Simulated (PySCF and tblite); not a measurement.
5 regioisomers of C5HBClFN2:

```csv
isomer,SMILES
A,[N:1]#[C:2][c:3]1[b:4][n:5][cH:6][c:7]([F:8])[c:9]1[Cl:10]
B,[N:1]#[C:2][c:3]1[cH:4][c:5]([Cl:6])[c:7]([F:8])[b:9][n:10]1
C,[N:1]#[C:2][c:3]1[cH:4][c:5]([Cl:6])[b:7][n:8][c:9]1[F:10]
D,[N:1]#[C:2][c:3]1[cH:4][n:5][b:6][c:7]([Cl:8])[c:9]1[F:10]
E,[N:1]#[C:2][c:3]1[n:4][b:5][cH:6][c:7]([F:8])[c:9]1[Cl:10]
```

Protocol: conformer search, at most 4 conformers an isomer, GFN2-xTB geometries, energies PBE0/pcSseg-1 (D3(BJ) added where defined), GIAO shieldings PBE0/pcSseg-1, weights at 298.15 K with GFN2-xTB thermal terms. Programs: PySCF with density fitting and tblite.

(1) What shifts does each isomer give (ppm)?

Unscaled ¹⁹F and ¹⁵N shifts at such levels can be off by tens of ppm; differences between conformers or isomers are more reliable. Shifts are unscaled: against experiment ¹³C can be off by 15 ppm or more and ¹H by 0.8 ppm.

## Answers

(1) 
A: ¹H (against TMS): 7.88 (H6, 1H). ¹³C (against TMS): 162.6 (C7), 157.2 (C9), 148.2 (C6), 116.7 (C2), 85.9 (C3). ¹⁹F (against CFCl3): -136.8 (F8). ¹¹B (against BF3·OEt2): 60.2 (B4). ¹⁵N (against NH3): 334.2 (N1), 295.2 (N5).

B: ¹H (against TMS): 7.38 (H4, 1H). ¹³C (against TMS): 156.1 (C5), 151.4 (C7), 138.0 (C4), 126.2 (C3), 120.2 (C2). ¹⁹F (against CFCl3): -136.7 (F8). ¹¹B (against BF3·OEt2): 53.5 (B9). ¹⁵N (against NH3): 316.3 (N1), 301.8 (N10).

C: ¹H (against TMS): 8.57 (H4, 1H). ¹³C (against TMS): 170.3 (C4), 166.6 (C9), 117.5 (C2), 110.7 (C5), 95.9 (C3). ¹⁹F (against CFCl3): -44.0 (F10). ¹¹B (against BF3·OEt2): 55.6 (B7). ¹⁵N (against NH3): 324.8 (N1), 257.3 (N8).

D: ¹H (against TMS): 7.79 (H4, 1H). ¹³C (against TMS): 185.8 (C9), 159.2 (C4), 117.5 (C2), 106.3 (C7), 105.9 (C3). ¹⁹F (against CFCl3): -69.4 (F10). ¹¹B (against BF3·OEt2): 60.1 (B6). ¹⁵N (against NH3): 328.2 (N1), 287.4 (N5).

E: ¹H (against TMS): 5.92 (H6, 1H). ¹³C (against TMS): 181.1 (C7), 134.0 (C9), 133.2 (C3), 118.4 (C2), 95.1 (C6). ¹⁹F (against CFCl3): -61.4 (F8). ¹¹B (against BF3·OEt2): 62.6 (B5). ¹⁵N (against NH3): 328.5 (N1), 278.3 (N4).


¹⁵N shifts are against a computed isolated NH3 molecule, about 20 ppm from the liquid.

Cost: the calculation behind this (11 atoms in its input) took 2.6 min on one thread of Arm Neoverse V1, with a peak memory of 0.95 GiB. The host was shared with other jobs, which can slow a run.
